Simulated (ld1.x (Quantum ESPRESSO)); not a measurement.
# titanium (Ti) PAW: all-electron and pseudo phase curves

ld1.x (Quantum ESPRESSO) 7.5 input, shortened:

```
&input
   title='Ti', zed=22., rel=2, dft='PZ', iswitch=3,
   config='[Ar] 3d2 4s2 4p0', rel_dist='average'
 /
 &inputp
   pseudotype=3, lpaw=.true., tm=.true., lloc=-2, rcloc=1.80,
   nlcc=.true., new_core_ps=.true., rcore=2.15,
   which_augfun='PSQ', rmatch_augfun=1.40
 /
6
4S  1  0   2.00   0.00  2.15  2.75  0.0
4S  1  0   0.00   0.65  2.15  2.75  0.0
3P  2  1   6.00   0.00  1.65  2.25  0.0
4P  3  1   0.00   0.00  1.65  2.25  0.0
3D  3  2   2.00   0.00  2.30  2.75  0.0
3D  3  2   0.00   0.80  2.30  2.75  0.0
 &test
   configts(1)='3p6 3d2 4s2 4p0'
 /
```

Open shells are filled in proportion to 2j + 1 (rel_dist='average').

The phase is arctan(r·u′/u) with u = r·R(r), unwrapped; energies in Ry, scanned from -5 to 5 Ry. A pole is an energy at which the radial function vanishes at the test radius. The pseudo phase is shifted by a multiple of π to meet the all-electron one at the reference energy, and phase errors are pseudo minus all-electron; the curves can meet again beyond the range given. Levels narrower than the energy grid can be missing from the lists of poles.

For each channel, where are the poles, and over which energies does the pseudopotential scatter like the atom?

| channel | radius (bohr) | reference energy (Ry) | poles, all-electron | poles, pseudo | unbroken range about the reference energy with phases within 0.05 rad | phase error 1 Ry above the reference energy (rad) |
| --- | --- | --- | --- | --- | --- | --- |
| s | 3.01 | -0.34 | -4.56, 1.22 | 1.22, 2.49 | -4.5 to 2.3 | -0.000 |
| p1/2 | 3.01 | -0.11 | -2.86, 1.97 | -2.86, 1.96 | below 4.2 | -0.001 |
| p3/2 | 3.01 | -0.11 | -2.81, 2.00 | -2.81, 1.99 | below 4.2 | -0.001 |
| d3/2 | 3.01 | -0.33 | -0.17, 3.27 | -0.17, 3.57 | below 1.5 | +0.000 |
| d5/2 | 3.01 | -0.33 | -0.17, 3.27 | -0.16, 3.59 | below 1.4 | +0.000 |

The ghost test of this file was not conclusive.

Phases in the d3/2 channel:

```json
{"E (Ry)": "-5.00", "all-electron": "1.423", "pseudo": "1.425"}
{"E (Ry)": "-4.74", "all-electron": "1.419", "pseudo": "1.422"}
{"E (Ry)": "-4.48", "all-electron": "1.414", "pseudo": "1.417"}
{"E (Ry)": "-4.22", "all-electron": "1.409", "pseudo": "1.413"}
{"E (Ry)": "-3.96", "all-electron": "1.404", "pseudo": "1.408"}
{"E (Ry)": "-3.70", "all-electron": "1.398", "pseudo": "1.402"}
{"E (Ry)": "-3.44", "all-electron": "1.392", "pseudo": "1.396"}
{"E (Ry)": "-3.18", "all-electron": "1.385", "pseudo": "1.389"}
{"E (Ry)": "-2.92", "all-electron": "1.376", "pseudo": "1.381"}
{"E (Ry)": "-2.66", "all-electron": "1.367", "pseudo": "1.371"}
{"E (Ry)": "-2.40", "all-electron": "1.356", "pseudo": "1.360"}
{"E (Ry)": "-2.14", "all-electron": "1.343", "pseudo": "1.347"}
{"E (Ry)": "-1.88", "all-electron": "1.326", "pseudo": "1.331"}
{"E (Ry)": "-1.62", "all-electron": "1.306", "pseudo": "1.311"}
{"E (Ry)": "-1.36", "all-electron": "1.278", "pseudo": "1.283"}
{"E (Ry)": "-1.10", "all-electron": "1.235", "pseudo": "1.241"}
{"E (Ry)": "-0.84", "all-electron": "1.157", "pseudo": "1.163"}
{"E (Ry)": "-0.58", "all-electron": "0.919", "pseudo": "0.926"}
{"E (Ry)": "-0.32", "all-electron": "-1.095", "pseudo": "-1.095"}
{"E (Ry)": "-0.06", "all-electron": "-1.688", "pseudo": "-1.686"}
{"E (Ry)": "0.20", "all-electron": "-1.835", "pseudo": "-1.832"}
{"E (Ry)": "0.46", "all-electron": "-1.953", "pseudo": "-1.952"}
{"E (Ry)": "0.72", "all-electron": "-2.112", "pseudo": "-2.112"}
{"E (Ry)": "0.98", "all-electron": "-2.404", "pseudo": "-2.402"}
{"E (Ry)": "1.24", "all-electron": "-3.025", "pseudo": "-3.001"}
{"E (Ry)": "1.50", "all-electron": "-3.804", "pseudo": "-3.754"}
{"E (Ry)": "1.76", "all-electron": "-4.221", "pseudo": "-4.175"}
{"E (Ry)": "2.02", "all-electron": "-4.416", "pseudo": "-4.376"}
{"E (Ry)": "2.28", "all-electron": "-4.525", "pseudo": "-4.487"}
{"E (Ry)": "2.54", "all-electron": "-4.595", "pseudo": "-4.559"}
{"E (Ry)": "2.80", "all-electron": "-4.646", "pseudo": "-4.609"}
{"E (Ry)": "3.06", "all-electron": "-4.685", "pseudo": "-4.649"}
{"E (Ry)": "3.32", "all-electron": "-4.719", "pseudo": "-4.682"}
{"E (Ry)": "3.58", "all-electron": "-4.749", "pseudo": "-4.713"}
{"E (Ry)": "3.84", "all-electron": "-4.779", "pseudo": "-4.746"}
{"E (Ry)": "4.10", "all-electron": "-4.809", "pseudo": "-4.787"}
{"E (Ry)": "4.36", "all-electron": "-4.844", "pseudo": "-4.852"}
{"E (Ry)": "4.62", "all-electron": "-4.886", "pseudo": "-5.021"}
{"E (Ry)": "4.88", "all-electron": "-4.943", "pseudo": "-6.450"}
```

The calculation behind this needed 3.1 s of wall time on one thread (processor not recorded).
